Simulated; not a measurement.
Neutral dubnium inside a hard spherical wall (all orbitals vanish at R), configuration held at [Rn] 5f14 6d3 7s2 and not refilled when levels cross. Method: scalar-relativistic Kohn-Sham, PBEsol, spin-polarised, spherical densities, finite nucleus; open shells are filled with parallel spins first (spin-orbit coupling, left out, can overturn this in heavy ions); Fermi nuclear charge, rms radius 5.96 fm (estimated from 0.836 A^(1/3) + 0.57 fm); computed with a radial shooting solver on a logarithmic mesh with Libxc functionals. Eigenvalues in eV for spin up, with the zero of energy where the potential of the charges vanishes at infinity; a dash marks a level that is unbound or too diffuse for the functional's potential to be trusted. A positive occupied level is held by the wall or, in an anion where self-interaction has pushed it up, behind a barrier. The pressure on the wall is -dE/dV.

R (bohr)  E (hartree)  kinetic (hartree)    e(6p)    e(5f)   e(7s)   e(6d)  e(7p, empty)  e(7d, empty)  pressure (GPa)
free      -39439.3611          49631.619  -37.215  -23.350  -6.906  -3.493        -1.374             -               0
20        -39439.3611          49631.619  -37.215  -23.350  -6.906  -3.493        -1.374             -        < 0.0001
15        -39439.3611          49631.619  -37.215  -23.350  -6.906  -3.493        -1.368         1.253        < 0.0001
8         -39439.3557          49631.666  -36.926  -23.052  -6.692  -3.243        -0.702         5.269           0.230
7         -39439.3437          49631.755  -36.520  -22.629  -6.368  -2.886         0.032         7.587           0.984
3.5       -39437.9457          49638.080  -25.708  -10.621  10.452   9.563        28.691        57.403             398
3         -39436.2558          49645.307  -19.146   -3.169  25.993  18.845        52.077        90.022            1360
2.5       -39431.6359          49664.591   -5.399   11.438  61.798  38.711        101.44        153.51            5720
2         -39416.4407          49724.171   30.459   44.006  155.73  89.328        219.94        295.16           32000

Run times: 9 timed runs behind this took 0.33 to 0.39 s of wall time each (median 0.36 s), on one thread (processor not recorded).
